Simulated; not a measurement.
Consider the redistribution: `F[CH]([AlH2])[SiH3]` + `FBOCF` → `FBOC[SiH3]` + `F[CH](F)[AlH2]`.

Isolated molecules relaxed with PBE0-D4/def2-TZVP; ΔE leaves out vibrations. CCSD(T)/CBS is the MP2 limit (def2-TZVPP, def2-QZVPP) plus CCSD(T) − MP2 in def2-TZVPP, frozen cores. One conformer a species, not always the lowest. Close contacts that the SMILES don't draw, and that count in the energies: Al···F 1.96 Å in `F[CH](F)[AlH2]`.

`F[CH]([AlH2])[SiH3]`:

```xyz
10

F    -0.867   -1.483   -0.968
C     0.024   -0.440   -0.632
Al   -0.806    1.325   -0.966
Si    0.619   -0.687    1.144
H     0.911   -0.543   -1.275
H    -2.328    1.413   -1.391
H     0.104    2.609   -0.768
H    -0.498   -0.460    2.100
H     1.159   -2.056    1.352
H     1.682    0.322    1.405
```

`FBOCF`:

Cartesian coordinates in Å:
```
F -1.660 0.555 1.848
B -1.066 0.386 0.684
O 0.233 0.009 0.701
C 0.907 -0.250 -0.481
F 0.826 -1.583 -0.762
H -1.666 0.582 -0.332
H 0.468 0.296 -1.323
H 1.958 0.005 -0.337
```

`FBOC[SiH3]`:

```xyz
11

F     1.357    0.307    2.055
B     1.185   -0.866    1.447
O     0.177   -1.054    0.584
C    -0.758   -0.025    0.254
Si   -0.419    0.636   -1.487
H     1.937   -1.763    1.676
H    -1.757   -0.467    0.301
H    -0.722    0.789    0.984
H     0.951    1.208   -1.537
H    -0.534   -0.462   -2.480
H    -1.417    1.695   -1.795
```

`F[CH](F)[AlH2]`:

```xyz
7

F    -0.153    1.983    0.224
C     0.186    0.744    0.569
F    -1.141   -0.062    0.574
Al    0.184   -0.773   -0.687
H     0.456    0.734    1.627
H    -0.276   -0.483   -2.167
H     0.743   -2.145   -0.140
```

```tsv
level	ΔE (eV)
SCS-MP2/def2-TZVPP	0.13
HF/def2-QZVPP	0.26
```

(1) What does CCSD(T)/CBS give? (Best estimate.)

Largest T1 diagnostic among the species: 0.014.

## Answers

(1) Computed: +0.10 eV. The listed levels differ from it by 0.03, 0.16 eV.

From PBE to PBE0 (25 % exact exchange), in def2-TZVPP and without D4, ΔE moves by +0.09 eV. In def2-TZVPP, CCSD(T) changes the Hartree–Fock value by −0.16 eV (the triples alone add −0.04 eV) and MP2 changes it by −0.15 eV.

CCSD(T)/CBS has its own doubt, a few kJ/mol and more with outer-core shells, so smaller differences from it don't rank the levels.

Wall-clock times of runs on species here (7 to 11 atoms): PBE0-D4/def2-TZVPP single point (4 runs), 1.9 to 4.8 s each on 2 to 4 threads; MP2/def2-QZVPP single point (4 runs), 10 to 30 s each on 2 to 4 threads; PBE0-D4/def2-TZVP relaxation (4 runs), 20 to 43 s each on 2 to 4 threads; CCSD(T)/def2-TZVPP single point (4 runs), 39 s to 3.1 min each on 2 to 4 threads; PBE0-D4/def2-TZVP vibrational analysis (3 runs), 60 s to 3 min each on 2 threads. They ran on various AMD EPYC and Arm Neoverse processors. The hosts were shared, and the program was a development build.
